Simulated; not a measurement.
Input (PBE/def2-TZVP):

Input:
```yaml
crystal:
  periodic: [false, false, false]
  atoms:
    - {symbol: Mo, position_ang: [-0.00521122, -0.06773388, 0.41340247]}
    - {symbol: Cl, position_ang: [2.08198766, 0.05801538, -0.48871347]}
    - {symbol: Cl, position_ang: [-2.06911287, 0.10932713, -0.53263380]}
basis:
  gaussian:
    orbitals: def2-TZVP
hamiltonian:
  xc: {name: PBE}
magnetization: {spin_polarized: true, initial_magnetization: 4}
relax: {f_tol: 0.003, max_steps: 100}
```

End of the output:

```
relax step   4: F+E_penalty+E_count = -26894.07355029 eV  Δ(F+E_penalty+E_count) = -6.229e-5 eV  max|allowed force component| = 1.804e-3 eV/Å  Δτ_max = 0.0067 Å  (32 SCF iters, accepted)
integrals: 0.04 GiB planned
820 factors; their error is unknown
mean field: 0.37 GiB planned
mean field evaluation 160: about -26893.3893 eV, gradient 6.8e-4 eV
mean field evaluation 192: about -26893.7349 eV, gradient 1.3e0 eV
mean field evaluation 224: about -26892.6669 eV, gradient 2.9e0 eV
mean field -26894.07355029 eV, -988.3389735153 hartree, gradient 1.5e-5 eV, S^2 6.020164; 12 other end points of the search recorded, 0 dependent functions left out
the calculation of the forces begins
reference -26894.07359885 eV, -988.3389752999 hartree; 26, 22 occupied and 88, 92 virtual orbitals, 820 factors
Total energy: -26894.07359885 eV, -988.3389752999 hartree
Atom 0 at    -0.005304    -0.068934     0.420730 Å, force     0.000018     0.000230    -0.001406 eV/Å
Atom 1 at     2.057398     0.058920    -0.492638 Å, force    -0.001804    -0.000093     0.000684 eV/Å
Atom 2 at    -2.044431     0.109623    -0.536037 Å, force     0.001787    -0.000137     0.000722 eV/Å
Dipole moment:    -0.005288    -0.068733     0.419503 e Å
```

The spin state was set by rule; other spins were not relaxed.
